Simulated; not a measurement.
La II, configuration [Xe] 5d2 (the NIST ground configuration). Calculated with a radial shooting solver on a logarithmic mesh with Libxc functionals: Dirac Kohn-Sham, PBEsol, spin-unpolarised, spherical densities, point nucleus; open shells are shared between the two j in proportion to 2j + 1; speed of light set to 13703.6 atomic units (100 times the physical value, a model run).

Normalised radial functions P(r) = r R(r) (large component), r in bohr:

```
   r/bohr * 4d3/2, o 5s1/2, + 5d3/2 (the largest magnitude, 1.22, reaches the edge; | marks zero, & curves that meet)
 0.001186                             &o
 0.001594                             &o
 0.002144                             &o
 0.002882                             &o
 0.003844                             & o
 0.005168                             & o
 0.006949                             &  o
 0.009342                             &  o
  0.01256                             &  o
  0.01689                             &  o
   0.0227                             +*o
  0.03052                             +&
  0.04104                            o|+*
  0.05474                         o   |+  *
  0.07359                        o    | +    *
  0.09894                         o   |  +       *
    0.133                             o   +          *
   0.1788                             |   + o         *
   0.2405                             |  +   o   *
   0.3233                            &| o
   0.4346             *       o  +    |
   0.5844  *               o    +     |
   0.7794  *                      + o |
    1.048           *                 |  +         o
    1.409                     *       |         +          o
    1.894                           * |             +  o
    2.547                             *        o    +
    3.424                             *  o       +
    4.603                             &     +
    6.189                             &  +
    8.321                             &+
```

4d3/2: eigenvalue -110.79 eV, 1 radial node at r = 0.316 bohr, <r> = 0.764 bohr, 90 % of the charge inside 1.15 bohr. 5s1/2: eigenvalue -39.267 eV, 4 radial nodes at r = 0.0341, 0.131, 0.340, 0.808 bohr, <r> = 1.63 bohr, 90 % of the charge inside 2.35 bohr. 5d3/2: eigenvalue -7.420 eV, 2 radial nodes at r = 0.306, 0.944 bohr, <r> = 2.80 bohr, 90 % of the charge inside 4.36 bohr.

Timing: the run behind this took 0.14 s of wall time on one thread (processor not recorded).
